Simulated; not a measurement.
Input for the program: U-CCSD(T)/cc-pVDZ on CH7BO (SMILES B.CO), a point of a bond scan (R = 0.981 Å).

Input:
```yaml
crystal:
  periodic: [false, false, false]
  atoms:
    - {symbol: B, position_ang: [-1.28611988, -0.28226330, -0.59952061]}
    - {symbol: H, position_ang: [-1.70875670, -0.75201130, 0.43019519]}
    - {symbol: H, position_ang: [-1.57222308, 0.87008854, -0.78464485]}
    - {symbol: H, position_ang: [-1.36847053, -1.00157758, -1.55995354]}
    - {symbol: C, position_ang: [0.79499323, 0.50931262, 0.81305449]}
    - {symbol: O, position_ang: [0.36802072, -0.21634537, -0.36034185]}
    - {symbol: H, position_ang: [0.39088248, 0.11887535, 1.61689606]}
    - {symbol: H, position_ang: [0.43840375, 1.52556409, 0.67830031]}
    - {symbol: H, position_ang: [1.88229508, 0.49119923, 0.86493252]}
    - {symbol: H, position_ang: [0.69924440, -1.12255278, -0.33303041]}
basis:
  gaussian:
    orbitals: cc-pVDZ
correlation: {method: ccsd_t, electrons: outside_noble_gas}
scf: {omitted_lower_state_checks: [cluster_reference]}
magnetization: {spin_polarized: true, initial_magnetization: 0}
```

Q: Give the final energy of this run.

A: -141.9514 hartree (reference determinant -141.4476, T1 diagnostic 0.009).

Q: How many basis functions does it have, and what does it roughly cost on one machine?

A: 77 functions; about 11 core-seconds (a rough figure).
